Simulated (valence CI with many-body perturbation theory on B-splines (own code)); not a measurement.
Lr⁵²⁺: M1 decay

Method: relativistic CI+MBPT: five valence electrons over a frozen Dirac-Fock core [Kr] 4d10, a basis of 7 s, 7 p, 7 d, 7 f, 4 g, 2 h functions for each j, with the one-electron correlation potential Σ1, the two-electron term Σ2, the three-electron term Σ3, Breit, model QED; selected CI, second order for the rest (own B-spline code, finite nucleus).

The last digits are not significant, and no measured levels were compared; by estimate large intervals hold to a few tenths of a per cent, small ones and those within an open d or f shell to about a per cent. Among the levels kept, up to 500 cm⁻¹ of a level comes from second order outside the variational space, and about a tenth of that is noise between levels of different J, which matters for small intervals. Only levels of the ground parity were solved; by the run's estimate the other parity begins above the list, which can be wrong where configurations are misplaced.

Lines 1 to 50 of 120 in falling wavelength, among levels below 543210 cm⁻¹, chosen from the decays that carry over 1 % of a level's rate. Wavelengths and rates use the calculated energies. S is in atomic units (e²a₀⁴ for E2 and M2, e²a₀⁶ for E3), for M1 in squared Bohr magnetons. Weak lines are less certain than strong ones. Lines between different terms over intervals too small for the method are left out, as are lines whose strength nearly cancels.

Levels are named by their leading jj configuration (3d3/2^4 stands for four electrons in 3d with j = 3/2), which in mixed levels can hold well under half, so a name can repeat and another be missing. Letters in brackets count levels of one name in rising energy.

```csv
λ vac (nm),Upper,Lower,Type,A (s⁻¹),S (a.u.)
9961,(4f5/2^3 4f7/2^2) J=21/2,(4f5/2^3 4f7/2^2) J=19/2,M1,8.40e-03,6.77e+00
1705,(4f5/2^4 4f7/2) J=13/2,(4f5/2^4 4f7/2) J=11/2 [a],M1,2.65e+00,6.81e+00
1040,(4f5/2^3 4f7/2^2) J=17/2 [b],(4f5/2^3 4f7/2^2) J=15/2 [b],M1,7.67e+00,5.76e+00
771.0,(4f5/2^4 4f7/2) J=11/2 [a],(4f5/2^4 4f7/2) J=9/2 [a],M1,3.62e+01,7.39e+00
571.9,(4f5/2^4 4f7/2) J=1/2,(4f5/2^4 4f7/2) J=3/2 [a],M1,2.46e+02,3.41e+00
469.0,(4f5/2^4 4f7/2) J=3/2 [b],(4f5/2^4 4f7/2) J=5/2 [b],M1,9.46e+01,1.45e+00
419.3,(4f5/2^4 4f7/2) J=9/2 [b],(4f5/2^4 4f7/2) J=7/2 [b],M1,2.34e+02,6.39e+00
380.0,(4f5/2^4 4f7/2) J=13/2,(4f5/2^4 4f7/2) J=15/2,M1,1.62e+02,4.62e+00
343.6,(4f5/2^4 4f7/2) J=11/2 [b],(4f5/2^4 4f7/2) J=9/2 [b],M1,2.55e+02,4.61e+00
322.8,(4f5/2^3 4f7/2^2) J=19/2,(4f5/2^3 4f7/2^2) J=17/2 [a],M1,4.02e+02,1.00e+01
262.8,(4f5/2^3 4f7/2^2) J=17/2 [b],(4f5/2^3 4f7/2^2) J=17/2 [a],M1,1.44e+01,1.75e-01
239.6,(4f5/2^4 4f7/2) J=5/2 [b],(4f5/2^4 4f7/2) J=7/2 [b],M1,6.89e+02,2.11e+00
226.6,(4f5/2^4 4f7/2) J=9/2 [b],(4f5/2^4 4f7/2) J=11/2 [a],M1,3.28e+02,1.41e+00
189.3,(4f5/2^4 4f7/2) J=9/2 [a],(4f5/2^4 4f7/2) J=7/2 [a],M1,3.37e+03,8.46e+00
182.1,(4f5/2^3 4f7/2^2) J=17/2 [b],(4f5/2^3 4f7/2^2) J=15/2 [a],M1,1.28e+01,5.15e-02
175.1,(4f5/2^4 4f7/2) J=9/2 [b],(4f5/2^4 4f7/2) J=9/2 [a],M1,4.28e+02,8.52e-01
173.8,(4f5/2^3 4f7/2^2) J=13/2 [c],(4f5/2^3 4f7/2^2) J=11/2 [a],M1,1.62e+03,4.43e+00
149.5,(4f5/2^3 4f7/2^2) J=9/2 [c],(4f5/2^3 4f7/2^2) J=9/2 [a],M1,1.75e+03,2.16e+00
148.5,(4f5/2^4 4f7/2) J=11/2 [b],(4f5/2^4 4f7/2) J=13/2,M1,1.15e+03,1.68e+00
140.1,(4f5/2^3 4f7/2^2) J=5/2 [c],(4f5/2^3 4f7/2^2) J=3/2 [a],M1,3.87e+03,2.37e+00
136.6,(4f5/2^4 4f7/2) J=11/2 [b],(4f5/2^4 4f7/2) J=11/2 [a],M1,4.88e+02,5.53e-01
136.3,(4f5/2^4 4f7/2) J=7/2 [b],(4f5/2^4 4f7/2) J=5/2 [a],M1,6.94e+03,5.22e+00
116.2,(4f5/2^4 4f7/2) J=7/2 [b],(4f5/2^4 4f7/2) J=7/2 [a],M1,3.89e+03,1.81e+00
116.0,(4f5/2^4 4f7/2) J=11/2 [b],(4f5/2^4 4f7/2) J=9/2 [a],M1,4.39e+02,3.05e-01
115.0,(4f5/2^3 4f7/2^2) J=15/2 [c],(4f5/2^3 4f7/2^2) J=15/2 [a],M1,2.03e+03,1.83e+00
112.2,(4f5/2^3 4f7/2^2) J=9/2 [d],(4f5/2^3 4f7/2^2) J=9/2 [a],M1,2.63e+03,1.38e+00
97.83,(4f5/2^3 4f7/2^2) J=13/2 [a],(4f5/2^4 4f7/2) J=11/2 [b],M1,2.28e+03,1.11e+00
93.24,(4f5/2^4 4f7/2) J=5/2 [b],(4f5/2^4 4f7/2) J=3/2 [a],M1,4.86e+03,8.77e-01
90.98,(4f5/2^4 4f7/2) J=9/2 [b],(4f5/2^4 4f7/2) J=7/2 [a],M1,3.30e+03,9.21e-01
90.02,(4f5/2^4 4f7/2) J=3/2 [b],(4f5/2^4 4f7/2) J=1/2,M1,5.26e+02,5.69e-02
88.36,(4f5/2^4 4f7/2) J=7/2 [c],(4f5/2^4 4f7/2) J=5/2 [b],M1,4.54e+03,9.30e-01
86.90,(4f5/2^4 4f7/2) J=5/2 [b],(4f5/2^4 4f7/2) J=5/2 [a],M1,3.57e+03,5.21e-01
80.44,(4f5/2^3 4f7/2^2) J=11/2 [a],(4f5/2^4 4f7/2) J=9/2 [b],M1,5.58e+03,1.29e+00
78.25,(4f5/2^4 4f7/2) J=5/2 [b],(4f5/2^4 4f7/2) J=7/2 [a],M1,2.95e+03,3.14e-01
77.78,(4f5/2^4 4f7/2) J=3/2 [b],(4f5/2^4 4f7/2) J=3/2 [a],M1,7.66e+02,5.35e-02
77.16,(4f5/2^3 4f7/2^2) J=9/2 [b],(4f5/2^4 4f7/2) J=11/2 [b],M1,7.33e+03,1.25e+00
76.99,(4f5/2^3 4f7/2^2) J=3/2 [b],(4f5/2^4 4f7/2) J=3/2 [b],M1,1.50e+04,1.02e+00
76.31,(4f5/2^4 4f7/2) J=7/2 [c],(4f5/2^4 4f7/2) J=9/2 [b],M1,3.63e+03,4.79e-01
75.58,(4f5/2^3 4f7/2^2) J=5/2 [b],(4f5/2^4 4f7/2) J=5/2 [b],M1,1.05e+04,1.01e+00
73.31,(4f5/2^4 4f7/2) J=3/2 [b],(4f5/2^4 4f7/2) J=5/2 [a],M1,6.24e+02,3.65e-02
68.44,(4f5/2^3 4f7/2^2) J=11/2 [b],(4f5/2^4 4f7/2) J=11/2 [b],M1,9.49e+02,1.35e-01
67.37,(4f5/2^3 4f7/2^2) J=7/2 [a],(4f5/2^4 4f7/2) J=7/2 [b],M1,3.07e+04,2.78e+00
66.13,(4f5/2^3 4f7/2^2) J=3/2 [b],(4f5/2^4 4f7/2) J=5/2 [b],M1,2.44e+04,1.05e+00
64.74,(4f5/2^3 4f7/2^2) J=7/2 [b],(4f5/2^4 4f7/2) J=9/2 [b],M1,2.50e+03,2.01e-01
63.26,(4f5/2^3 4f7/2^2) J=15/2 [a],(4f5/2^4 4f7/2) J=13/2,M1,2.20e+04,3.31e+00
63.01,(4f5/2^3 4f7/2^2) J=9/2 [b],(4f5/2^4 4f7/2) J=9/2 [b],M1,6.12e+04,5.67e+00
62.87,(4f5/2^3 4f7/2^2) J=9/2 [a],(4f5/2^4 4f7/2) J=9/2 [a],M1,3.43e+04,3.16e+00
61.78,(4f5/2^3 4f7/2^2) J=11/2 [c],(4f5/2^4 4f7/2) J=11/2 [b],M1,1.04e+05,1.09e+01
61.73,(4f5/2^3 4f7/2^2) J=9/2 [d],(4f5/2^4 4f7/2) J=11/2 [b],M1,1.13e+04,9.89e-01
59.37,(4f5/2^3 4f7/2^2) J=11/2 [a],(4f5/2^4 4f7/2) J=11/2 [a],M1,7.51e+04,6.99e+00
```

Run time: the run behind this needed 8.1 min of wall time on one thread of Arm Neoverse V1. The host was shared with other jobs.
